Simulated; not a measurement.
Reactions of `OC[SiH2][AsH2]`.

Program: an electronic-structure code. Geometries: PBE0-D4/def2-TZVP. ΔE: electronic, gas phase. CCSD(T)/CBS adds triple-zeta CCSD(T) − MP2 to the extrapolated MP2 energy (def2 sets, frozen cores). This one scheme is used for every species, atoms too. Functionals use def2-TZVPP. B3LYP here is the variant with VWN-RPA as its local correlation; programs differ in this. No spin–orbit coupling; open shells (•) take unrestricted orbitals. Spin–orbit coupling would lower the free atoms: a little for C, O, Si. For As outer-core shells are correlated without core-valence functions, so the limit isn't a true one: a few kJ/mol of doubt a bond, and 10 to 20 or more in all where bonds break to atoms. Scalar relativity is left out up to krypton. One conformer a species, not always the lowest.

| reaction | r2SCAN-D4 (eV) | CCSD/CBS(def2) (eV) | B3LYP-D4 (eV) |
| --- | --- | --- | --- |
| `OC[SiH2][AsH2]` + `C#CC[SiH2]C` → `C#C[SiH2]CO` + `C[SiH2]C[AsH2]` | 0.09 | 0.03 | 0.07 |
| `OC[SiH2][AsH2]` → `CO[AsH][SiH3]` | 0.22 | 0.25 | 0.15 |
| `OC[SiH2][AsH2]` → `C[SiH2][AsH]O` | -0.79 | -0.75 | -0.79 |
| `OC[SiH2][AsH2]` + `C#COC` → `CO[AsH2]` + `C#C[SiH2]CO` | -0.59 | -0.70 | -0.63 |
| `OC[SiH2][AsH2]` → `[CH2]` (triplet) + `O[SiH2][AsH2]` | 2.69 | 2.77 | 2.88 |
| `OC[SiH2][AsH2]` + `C=C` → `C=C[SiH2][AsH2]` + CH₃OH | -0.19 | -0.18 | -0.18 |
| `OC[SiH2][AsH2]` + NH₃ → `N[SiH2]CO` + `[AsH3]` | -0.20 | -0.19 | -0.21 |
| `OC[SiH2][AsH2]` → As• + C• + 7 H• + O• + Si• | 36.17 | 35.71 | 36.22 |
| `OC[SiH2][AsH2]` + `C[SiH3]` → `C[SiH2][SiH2][AsH2]` + CH₃OH | -0.24 | -0.20 | -0.22 |
| `OC[SiH2][AsH2]` + `CC(C)C` → `[SiH3][AsH2]` + `CC(C)CCO` | 0.17 | 0.15 | 0.18 |

Problem. Give the CCSD(T)/CBS values in the same order. (An estimate is asked.)

Solution. The program gave: 0.01, 0.25, -0.76, -0.71, 2.90, -0.18, -0.18, 36.20, -0.21, 0.15 eV.

Largest T1 diagnostic: 0.012, for `C#COC`.

Wall times of runs on species here (3 to 18 atoms): PBE0-D4/def2-TZVPP single point (21 runs), 0.35 to 8 s each on 2 to 4 threads, plus one NVIDIA H100 GPU for one of the runs; PBE0-D4/def2-TZVP vibrational analysis (14 runs), 1.9 s to 13 min each on 2 to 4 threads. They ran on various AMD EPYC, Arm Neoverse and Intel Xeon processors (where recorded). Some hosts and some GPUs were shared with other jobs. The program was a development build.
